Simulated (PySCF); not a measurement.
## How methods differ on the ionisation energy of Mt⁶⁸⁺

Mt⁶⁸⁺ [Kr] 4d5 [4d3/2^4 4d5/2^1, M_J = 5/2] → Mt⁶⁹⁺ [Kr] 4d4 [4d3/2^4, M_J = 0], as a difference of total energies. Calculation: PySCF 2.14, in an even-tempered Gaussian basis (15 s from 14 bohr⁻², ratio 2.8; 14 p from 18 bohr⁻², ratio 2.8; 9 d from 18 bohr⁻², ratio 2.8; 3 f from 67 bohr⁻², ratio 3); the two-component X2C-1e Hamiltonian. Correlated levels: [Ar] 3d10 frozen; the 86 highest virtual spinors dropped. "Screened" scales the spin-orbit matrix elements by Boettger's factors to mimic the two-electron term; Breit and QED terms are absent.

| method | ionisation energy (eV) |
| --- | --- |
| GHF (spin-free) | 4997.8 |
| GMP2 (spin-free) | 4997.6 |
| GHF (screened spin-orbit) | 4920.4 |
| GMP2 (screened spin-orbit) | 4920.1 |

Breit and QED terms and the two-electron picture change are absent.

The spin-free rows relax to the high-spin LS determinant and lack the spin-orbit shift.

The labels give the starting determinants; with spin-orbit coupling the two ends relaxed to ⟨J²⟩ = 8.75, ⟨L²⟩ = 7.76, ⟨S²⟩ = 2.96 and ⟨J²⟩ = 0.00, ⟨L²⟩ = 2.91, ⟨S²⟩ = 2.91.

For comparison: 4920 ± 50 eV (theoretical estimate listed by NIST; NIST Atomic Spectra Database, ionization energies).
